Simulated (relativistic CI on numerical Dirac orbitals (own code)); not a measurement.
## Crystal-field levels of Bh³⁺, 6d4

Calculated by Dirac-Coulomb-Breit CI, separate exchange-only KLI orbitals for each configuration, a model potential for QED, valence Slater integrals scaled by 0.65, one configuration in a parametric crystal field (own radial code).

Field parameters in Wybourne normalisation: D3d B²₀ = −7Dσ, B⁴₀ = −14Dq − 21Dτ, B⁴₃ = −14√(10/7) Dq. The field is a parameter set, without covalency.

S is read from ⟨S²⟩ = S(S + 1).

Levels (cm⁻¹, degeneracy): 0 (1), 6488 (1), 6923 (2), 9427 (1), 9608 (2), 9892 (2), 18660 (1), 18795 (2), 19044 (2), 27670 (1), 31162 (2), 31194 (1).

(1) Which field gives this pattern?
A. D3d, 10Dq = 33100, Dσ = 330, Dτ = 20 cm⁻¹
B. D3d, 10Dq = 33100, Dσ = -1200, Dτ = 20 cm⁻¹
C. D3d, 10Dq = 33100, Dσ = -330, Dτ = 20 cm⁻¹
D. D3d, 10Dq = 33100, Dσ = 980, Dτ = 20 cm⁻¹

## Answers

(1) C. D3d, 10Dq = 33100, Dσ = -330, Dτ = 20 cm⁻¹, ground level with S = 0.99.
